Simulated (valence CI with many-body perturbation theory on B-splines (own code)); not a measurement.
## Og68+: calculated level list

Method: relativistic CI+MBPT: four valence electrons over a frozen Dirac-Fock core [Kr] 4d10, radial functions for each j: 8 s, 8 p, 9 d, 9 f, 6 g, 3 h, 2 i, with the one-electron correlation potential Σ1, the two-electron term Σ2, the three-electron term Σ3, Breit, model QED; selected CI, second order for the rest (own B-spline code, finite nucleus).

No measured spectrum was set against this ion. As an estimate, large intervals hold to a few tenths of a per cent, small ones and those within an open d or f shell to about a per cent. Only levels of the ground parity were solved; by the run's estimate the other parity begins above the list, which can be wrong where configurations are misplaced. The start configuration was taken from a lighter ion of the sequence.

Levels 1 to 45 of 62, with energies above the lowest level, (4f5/2^4) J=4. "Leading %" is the weight of the configuration and term that name the level; weights of strongly mixed levels are sums over their largest components and can fall short. In the jj column 3d3/2^4 stands for four electrons in 3d with j = 3/2. Lifetimes count E1, E2, E3, M1 and M2 decay at the calculated energies, and are blank where another channel may lead or the interval is too uncertain; long ones can be off by a factor of two.

```
No.  Configuration  Term   J  E (cm⁻¹)  Leading %  Lifetime               Leading jj  Second component
  1            4f4    3H   4         0         41                     4f5/2^4 (99 %)       30 % 4f4 5I
  2            4f4    3F   2     63639         40    20.6 s           4f5/2^4 (99 %)       16 % 4f4 3D
  3            4f4    3P   0    210490         61   74.7 ms           4f5/2^4 (99 %)       23 % 4f4 5D
  4            4f4    5I   5    428230         61    401 ns     4f5/2^3 4f7/2 (99 %)       31 % 4f4 3H
  5            4f4    5I   4    462290         38    535 ns     4f5/2^3 4f7/2 (98 %)       20 % 4f4 3F
  6            4f4    5F   1    481150         55    793 ns    4f5/2^3 4f7/2 (100 %)       37 % 4f4 3D
  7            4f4    3K   6    488170         43    317 μs     4f5/2^3 4f7/2 (98 %)       20 % 4f4 5I
  8            4f4    3L   7    493050         39    792 ms     4f5/2^3 4f7/2 (99 %)       32 % 4f4 3K
  9            4f4    3M   8    496310         36    4.68 s     4f5/2^3 4f7/2 (99 %)       28 % 4f4 1L
 10            4f4    3G   3    497630         48   1.32 μs    4f5/2^3 4f7/2 (100 %)       19 % 4f4 3F
 11            4f4    5G   2    502760         37    923 ns    4f5/2^3 4f7/2 (100 %)       18 % 4f4 3D
 12            4f4    3F   3    512390         36    404 ns    4f5/2^3 4f7/2 (100 %)       34 % 4f4 5G
 13            4f4    3P   2    530560         30   2.66 μs     4f5/2^3 4f7/2 (99 %)       22 % 4f4 1D
 14            4f4    1H   5    553190         25   7.37 μs     4f5/2^3 4f7/2 (99 %)       25 % 4f4 3I
 15            4f4    3F   4    592020         30   10.7 μs     4f5/2^3 4f7/2 (99 %)       28 % 4f4 1G
 16            4f4    5D   1    626350         54    566 ns     4f5/2^3 4f7/2 (99 %)       46 % 4f4 3P
 17            4f4    3H   6    657760         27    176 μs     4f5/2^3 4f7/2 (98 %)       26 % 4f4 1I
 18            4f4    3G   4    662670         26   13.4 μs     4f5/2^3 4f7/2 (96 %)       21 % 4f4 3H
 19            4f4    3F   3    700350         30   36.1 μs     4f5/2^3 4f7/2 (97 %)       19 % 4f4 3D
 20            4f4    3H   5    702120         29               4f5/2^3 4f7/2 (95 %)       23 % 4f4 3G
 21            4f4    5D   2    703850         24   7.11 μs     4f5/2^3 4f7/2 (96 %)       21 % 4f4 3P
 22            4f4    5I   6    888250         66    231 ns   4f5/2^2 4f7/2^2 (99 %)       18 % 4f4 3K
 23            4f4    5I   7    923910         42    433 ns   4f5/2^2 4f7/2^2 (98 %)       31 % 4f4 3L
 24            4f4    3M   8    935820         39    473 ns   4f5/2^2 4f7/2^2 (99 %)       35 % 4f4 3K
 25            4f4    5I   5    945260         24    307 ns   4f5/2^2 4f7/2^2 (98 %)       21 % 4f4 3G
 26            4f4    3H   4    945900         24    241 ns   4f5/2^2 4f7/2^2 (99 %)       22 % 4f4 5F
 27            4f4    5F   2    957100         62    291 ns   4f5/2^2 4f7/2^2 (99 %)       31 % 4f4 1D
 28            4f4    3G   3    962060         42    310 ns  4f5/2^2 4f7/2^2 (100 %)       28 % 4f4 5F
 29            4f4    3M   9    974280         74    694 ns  4f5/2^2 4f7/2^2 (100 %)       26 % 4f4 3L
 30            4f4    3P   1    975330         62    437 ns   4f5/2^2 4f7/2^2 (99 %)       28 % 4f4 5F
 31            4f4    5S   2    977760         44    345 ns   4f5/2^2 4f7/2^2 (98 %)       20 % 4f4 1D
 32            4f4    3L   8    983070         56             4f5/2^2 4f7/2^2 (99 %)       36 % 4f4 1L
 33            4f4    3F   4    989880         40    451 ns   4f5/2^2 4f7/2^2 (99 %)       22 % 4f4 5F
 34            4f4    3I   6   1000300         38    773 ns   4f5/2^2 4f7/2^2 (99 %)       34 % 4f4 3H
 35            4f4    3P   0   1002000         89   1.16 μs   4f5/2^2 4f7/2^2 (99 %)       10 % 4f4 5D
 36            4f4    5G   4   1002700         44    318 ns   4f5/2^2 4f7/2^2 (97 %)       14 % 4f4 1G
 37            4f4    3H   5   1003800         33    650 ns   4f5/2^2 4f7/2^2 (98 %)       31 % 4f4 3I
 38            4f4    3F   2   1005200         37    331 ns   4f5/2^2 4f7/2^2 (99 %)       30 % 4f4 5G
 39            4f4    3I   7   1013200         32   1.09 μs   4f5/2^2 4f7/2^2 (99 %)       30 % 4f4 1K
 40            4f4    3F   3   1014100         35    655 ns   4f5/2^2 4f7/2^2 (98 %)       34 % 4f4 3D
 41            4f4    1I   6   1023700         33   1.05 μs   4f5/2^2 4f7/2^2 (98 %)       28 % 4f4 3I
 42            4f4    1N  10   1035100         63    619 μs   4f5/2^2 4f7/2^2 (99 %)       37 % 4f4 3M
 43            4f4    3H   4   1054000         40    523 ns  4f5/2^2 4f7/2^2 (100 %)       30 % 4f4 3F
 44            4f4    3H   5   1057400         32    809 ns   4f5/2^2 4f7/2^2 (97 %)       19 % 4f4 3I
 45            4f4    3K   6   1066400         42    573 ns   4f5/2^2 4f7/2^2 (98 %)       27 % 4f4 3H
```

Where two levels of one J and parity lie close, their mixing, g and order are uncertain.

The ionisation energy to 4f3 4I°_9/2 of the next ion comes out as 4800.8 eV. All 62 levels together are meant to be complete up to 1293700 cm⁻¹.

Run time: the calculation behind this took 4.3 min (wall time) on one thread of Arm Neoverse V1. The host was shared with other jobs.
